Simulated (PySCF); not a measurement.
Si3GeH10O2

Si3GeH10O2 is a small molecule, neutral, singlet. The structure, one conformer, was relaxed in the gas phase by PBE0-D3(BJ)/def2-SVP. No frequency run checks that it is a minimum.

SMILES: [OH][Ge]([SiH3])([SiH3])[O][SiH3]

```csv
atom,x (Å),y (Å),z (Å)
Ge1,0.556,0.175,-0.133
Si2,2.289,-0.530,1.354
Si3,-0.706,2.137,0.390
O4,-0.524,-1.253,-0.224
Si5,-2.035,-1.526,-0.854
O6,1.172,0.481,-1.781
H7,3.294,0.566,1.500
H8,2.961,-1.746,0.804
H9,1.701,-0.840,2.692
H10,-1.791,2.334,-0.616
H11,-1.304,1.977,1.750
H12,0.209,3.317,0.393
H13,-2.032,-1.428,-2.346
H14,-3.014,-0.524,-0.322
H15,-2.469,-2.894,-0.453
H16,1.682,-0.258,-2.131
```

Shieldings: GIAO PBE0/pcSseg-1. Shifts are against computed references at the same level: H TMS (σ 31.27 ppm), Si TMS (σ 352.0 ppm). Core levels by delta-SCF with SCAN, pcX-2 on the ionised atom and pcseg-1 elsewhere, spin-free X2C (2p3/2 is the spin-free 2p value less a third of a first-order spin-orbit splitting); from the vacuum level, for chosen atoms.

Task: Give the shieldings and core levels atom by atom.

Result: 
```
      atoms    bonded to  σ (ppm)  δ (ppm)  core level (eV)
        Ge1   2 O + 2 Si   1230.1        -                -
        Si2   1 Ge + 3 H    451.9    -99.9     2p3/2 106.65
        Si3   1 Ge + 3 H    454.9   -102.9     2p3/2 106.62
         O4  1 Ge + 1 Si    278.5        -        1s 537.01
        Si5    1 O + 3 H    388.0    -36.0     2p3/2 107.10
         O6   1 Ge + 1 H    263.8        -        1s 537.72
   H7 H8 H9         1 Si    27.67     3.59                -
H10 H11 H12         1 Si    27.53     3.74                -
H13 H14 H15         1 Si    26.24     5.02                -
        H16          1 O    29.93     1.34                -
```

Values are those of this one static structure, with the three H of a rotating XH3 group averaged; atoms that internal rotation interchanges would show their mean in an NMR spectrum.

Task: Which of Si2, Si3, Si5 holds its core electrons tightest, and by how much against the loosest?

Result: Si5 (bonded to 1 O + 3 H), by 0.48 eV over Si3 (bonded to 1 Ge + 3 H).

Task: By CAM-B3LYP/def2-SVPD (TDDFT singlets, Tamm-Dancoff triplets, ionisation by delta-SCF), where does absorption start, and what does vertical ionisation take?

Result: The lowest singlet lies at 5.93 eV (f 0.040), the strongest of the first 6 at 6.88 eV (f 0.324), the lowest triplet at 5.29 eV; vertical ionisation takes 9.45 eV.

Shieldings and excitations lack spin-orbit coupling, which matters at and next to atoms heavier than Zn.

The 3 runs behind this took 9.1 min in all, one thread each of Intel Xeon Platinum 8259CL on a shared host, launched as `OMP_NUM_THREADS=1 python cluster_run.py task.json out`.
